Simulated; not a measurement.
All-electron atom: Mc- in [Rn] 5f14 6d10 7s2 7p4. All-electron calculation, scalar-relativistic Kohn-Sham, LDA (Slater exchange, VWN5 correlation), spin-polarised, spherical densities, point nucleus; open shells are filled with parallel spins first (spin-orbit coupling, left out, can overturn this in heavy ions); hard spherical wall at 12 bohr. Program: a radial shooting solver on a logarithmic mesh with Libxc functionals.

Normalised radial functions P(r) = r R(r), r in bohr:

r,7p up,7d up,7d down
0.0004355,0.0005,0.0000,0.0000
0.0006045,0.0009,0.0000,0.0000
0.0008325,0.0014,0.0000,0.0000
0.001156,0.0023,0.0000,0.0000
0.001591,0.0037,0.0000,0.0000
0.002209,0.0060,0.0000,0.0000
0.003042,0.0095,0.0001,0.0000
0.004223,0.0150,0.0001,0.0001
0.005863,0.0230,0.0003,0.0003
0.008074,0.0338,0.0007,0.0006
0.01121,0.0473,0.0014,0.0012
0.01544,0.0599,0.0030,0.0025
0.02143,0.0654,0.0059,0.0050
0.02951,0.0525,0.0106,0.0090
0.04096,0.0110,0.0171,0.0144
0.05686,-0.0507,0.0223,0.0188
0.07831,-0.0876,0.0199,0.0168
0.1087,-0.0418,0.0036,0.0030
0.1497,0.0718,-0.0207,-0.0175
0.2078,0.1122,-0.0292,-0.0247
0.2862,-0.0273,-0.0010,-0.0009
0.3973,-0.1654,0.0390,0.0329
0.5515,-0.0258,0.0307,0.0259
0.7595,0.2208,-0.0284,-0.0240
1.054,0.1904,-0.0754,-0.0636
1.452,-0.1385,-0.0593,-0.0499
2.016,-0.4686,0.0116,0.0102
2.776,-0.5752,0.1065,0.0910
3.853,-0.4823,0.2211,0.1946
5.349,-0.3077,0.3543,0.3331
7.366,-0.1531,0.4471,0.4527
10.23,-0.0428,0.2672,0.2852

7p up: eigenvalue 0.610 eV, 5 radial nodes at r = 0.0436, 0.123, 0.273, 0.569, 1.29 bohr, <r> = 3.64 bohr, 90 % of the charge inside 5.73 bohr. 7d up (empty): eigenvalue 4.505 eV, 4 radial nodes at r = 0.114, 0.288, 0.661, 1.93 bohr, <r> = 7.23 bohr, 90 % of the charge inside 9.63 bohr. 7d down (empty): eigenvalue 4.718 eV, 4 radial nodes at r = 0.114, 0.288, 0.661, 1.93 bohr, <r> = 7.43 bohr, 90 % of the charge inside 9.74 bohr.

Run time: the run behind this needed 0.42 s of wall time on one thread (processor not recorded).
